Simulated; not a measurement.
Pt57+, 21 electrons, occupied as [Ne] 3p6 3d3 4d2 (not the ground configuration). Method: Dirac Kohn-Sham, PBE, spin-unpolarised, spherical densities, finite nucleus; open shells fill j = l - 1/2 first; Fermi nuclear charge, rms radius 5.427 fm; computed with a radial shooting solver on a logarithmic mesh with Libxc functionals.

Radial electron density D(r) = 4 pi r^2 rho(r):

```
   r/bohr * D(r) (the largest magnitude, 132, reaches the edge; | marks zero)
 0.001029 |   *
 0.001151 |    *
 0.001298 |     *
 0.001463 |      *
  0.00165 |       *
 0.001845 |         *
 0.002081 |          *
 0.002346 |            *
 0.002624 |              *
 0.002958 |                 *
 0.003336 |                   *
 0.003731 |                      *
 0.004207 |                         *
 0.004743 |                            *
 0.005348 |                               *
 0.005981 |                                  *
 0.006744 |                                     *
 0.007604 |                                        *
 0.008505 |                                          *
 0.009589 |                                            *
  0.01081 |                                             *
  0.01209 |                                             *
  0.01363 |                                            *
  0.01537 |                                           *
  0.01733 |                                          *
  0.01939 |                                         *
  0.02186 |                                        *
  0.02465 |                                        *
  0.02757 |                                         *
  0.03108 |                                           *
  0.03505 |                                               *
   0.0392 |                                                  *
   0.0442 |                                                     *
  0.04983 |                                                      *
  0.05618 |                                                     *
  0.06284 |                                                  *
  0.07085 |                                             *
  0.07989 |                                       *
  0.08936 |                                 *
   0.1007 |                              *
   0.1136 |                            *
   0.1271 |                           *
   0.1433 |                           *
   0.1615 |                         *
   0.1821 |                      *
   0.2037 |                  *
   0.2297 |             *
    0.259 |         *
   0.2896 |      *
   0.3266 |    *
   0.3682 |   *
   0.4118 | *
   0.4643 |*
   0.5236 |*
   0.5903 *
   0.6603 *
   0.7444 *
   0.8394 *
   0.9388 *
```

D(r) has 2 maxima, at r = 0.0119, 0.0506 bohr, and minima at 0.0231 bohr, inside which lie 2.03 electrons.

Timing: the calculation behind this took 0.1 s of wall time on one thread of Arm Neoverse N1. The host was shared with other jobs, which can slow a run.
